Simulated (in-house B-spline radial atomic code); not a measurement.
Whole-atom quantities along the 2-electron series, configuration 1s2. Breit and QED terms are first order and not part of the total energy; the density at the nucleus is averaged over the nuclear charge. Computed with a radial B-spline atomic code at the basis-set limit: Dirac-Hartree-Fock, average of the configuration, finite nuclei.

For ions that NIST doesn't list, the configuration is carried over from the isoelectronic series.

| ion | Z | E/Z² (Eh) | Σ<r²> (bohr²) | n(0)/Z³ (bohr⁻³) | Lamb diamagnetic shielding (ppm) | repulsion over attraction | Breit energy (eV) | vacuum polarisation (eV) | Dirac less non-relativistic energy (Eh) |
| --- | --- | --- | --- | --- | --- | --- | --- | --- | --- |
| Bh105+ | 107 | -1.2167 | 0.00032639 | 11.766 | 5921.03 | 0.0025705 | 562.85 | -434.76 | -2548.04 |
| Hs106+ | 108 | ? | ? | ? | ? | ? | ? | ? | ? |
| Mt107+ | 109 | -1.2297 | 0.00030648 | 13.065 | 6187.64 | 0.0025048 | 602.92 | -491.46 | -2797.62 |
| Ds108+ | 110 | -1.2365 | 0.00029692 | 13.758 | 6327.62 | 0.0024727 | 623.9 | -522.56 | -2930.63 |
| Rg109+ | 111 | -1.2436 | 0.00028758 | 14.565 | 6473.62 | 0.0024407 | 645.62 | -556.18 | -3070.24 |
| Cn110+ | 112 | -1.2508 | 0.0002785 | 15.384 | 6624.32 | 0.0024093 | 668.01 | -591.84 | -3215.73 |
| Fl112+ | 114 | -1.2659 | 0.00026101 | 17.205 | 6943.14 | 0.0023475 | 715.01 | -670.8 | -3526.83 |
| Mc113+ | 115 | -1.2739 | 0.00025257 | 18.257 | 7112.6 | 0.002317 | 739.74 | -714.78 | -3693.52 |
| Lv114+ | 116 | ? | ? | ? | ? | ? | ? | ? | ? |
| Ts115+ | 117 | ? | ? | ? | ? | ? | ? | ? | ? |
| Og116+ | 118 | -1.2992 | 0.00022851 | 21.776 | 7661.44 | 0.0022279 | 818.92 | -865.66 | -4239.84 |

Problem. Fill in the row of Hs106+.

Solution. E/Z² (Eh): -1.2232; Σ<r²> (bohr²): 0.00031628; n(0)/Z³ (bohr⁻³): 12.447; Lamb diamagnetic shielding (ppm): 6052.82; repulsion over attraction: 0.0025372; Breit energy (eV): 582.63; vacuum polarisation (eV): -462.48; Dirac less non-relativistic energy (Eh): -2670.58.

Problem. Fill in the row of Lv114+.

Solution. E/Z² (Eh): -1.282; Σ<r²> (bohr²): 0.00024436; n(0)/Z³ (bohr⁻³): 19.324; Lamb diamagnetic shielding (ppm): 7287.83; repulsion over attraction: 0.002287; Breit energy (eV): 765.23; vacuum polarisation (eV): -761.45; Dirac less non-relativistic energy (Eh): -3867.23.

Problem. Fill in the row of Ts115+.

Solution. E/Z² (Eh): -1.2905; Σ<r²> (bohr²): 0.00023634; n(0)/Z³ (bohr⁻³): 20.507; Lamb diamagnetic shielding (ppm): 7470.84; repulsion over attraction: 0.0022573; Breit energy (eV): 791.63; vacuum polarisation (eV): -811.74; Dirac less non-relativistic energy (Eh): -4049.33.

Problem. With what power of Z does the column «Dirac less non-relativistic energy (Eh)» change over this range?

Solution. A fit of the logarithm of its size against log Z from Z = 107 to 118 has slope 5.20. An unscreened hydrogenic electron would give 4 at low Z; screening makes the apparent power larger near the neutral end, and relativity raises it again at high Z.

Run times: 22 timed runs behind this took 0.01 to 0.23 s of wall time each (median 0.07 s), on one thread (processor not recorded).
